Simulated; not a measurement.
Q: Coulomb parameter of the 3d shell of neutral iron in the model configuration [Ar] 3d5 4s2 4p1, as a second difference U = [E(n + 0.25) + E(n - 0.25) - 2 E(n)] / (0.25)^2 with all orbitals relaxed. "Bare": the charge of the atom changes with n. "Screened": the 4p shell takes up the change at fixed total charge, which measures U(3d,3d) + U(4p,4p) - 2 U(3d,4p). All-electron calculation, scalar-relativistic Kohn-Sham, PBE, spin-unpolarised, spherical densities, finite nucleus; Fermi nuclear charge, rms radius 3.7377 fm. Program: a radial shooting solver on a logarithmic mesh with Libxc functionals. Estimate both.

A: U(bare) = 13.334 eV, U(screened by 4p) = 5.756 eV, against the Slater integral F0(3d,3d) = 24.446 eV with frozen orbitals. The step up makes a negative ion, whose loosely bound charge lowers the bare value.

Run times: 5 timed runs behind this took 0.09 s of wall time each, on one thread (processor not recorded).
